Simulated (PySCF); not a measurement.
Radial density of Cm⁶⁴⁺ (curium, charge +64)

UHF, [Ar] 3d10 4s2 4p2, high-spin 3P determinant. All numbers are calculated (PySCF 2.14, the spin-free X2C one-electron Hamiltonian (Gaussian nucleus), in an even-tempered Gaussian basis (18 s from 10 bohr⁻², ratio 2.5; 14 p from 14 bohr⁻², ratio 2.5; 7 d from 24 bohr⁻², ratio 2.5; 4 f from 63 bohr⁻², ratio 2.7; 4 g from 95 bohr⁻², ratio 2.7)).

```json
{"r (bohr)": "0.0108", "4πr²ρ (e/bohr)": "135.4", "4πr²(ρα − ρβ)": "0.6591"}
{"r (bohr)": "0.0181", "4πr²ρ (e/bohr)": "122.4", "4πr²(ρα − ρβ)": "1.6987"}
{"r (bohr)": "0.0304", "4πr²ρ (e/bohr)": "172.8", "4πr²(ρα − ρβ)": "2.1646"}
{"r (bohr)": "0.0512", "4πr²ρ (e/bohr)": "166.4", "4πr²(ρα − ρβ)": "0.1195"}
{"r (bohr)": "0.0861", "4πr²ρ (e/bohr)": "144.0", "4πr²(ρα − ρβ)": "3.0279"}
{"r (bohr)": "0.145", "4πr²ρ (e/bohr)": "132.3", "4πr²(ρα − ρβ)": "0.7365"}
{"r (bohr)": "0.244", "4πr²ρ (e/bohr)": "34.24", "4πr²(ρα − ρβ)": "7.9732"}
{"r (bohr)": "0.410", "4πr²ρ (e/bohr)": "6.179", "4πr²(ρα − ρβ)": "3.5873"}
{"r (bohr)": "0.690", "4πr²ρ (e/bohr)": "0.01750", "4πr²(ρα − ρβ)": "0.0052"}
```

Densities and radii are taken from the X2C orbitals without a picture-change correction, which distorts them close to the nucleus.

Spin-orbit coupling is strong in this species (close to jj coupling), so the high-spin LS determinant is a model state, not a physical level.
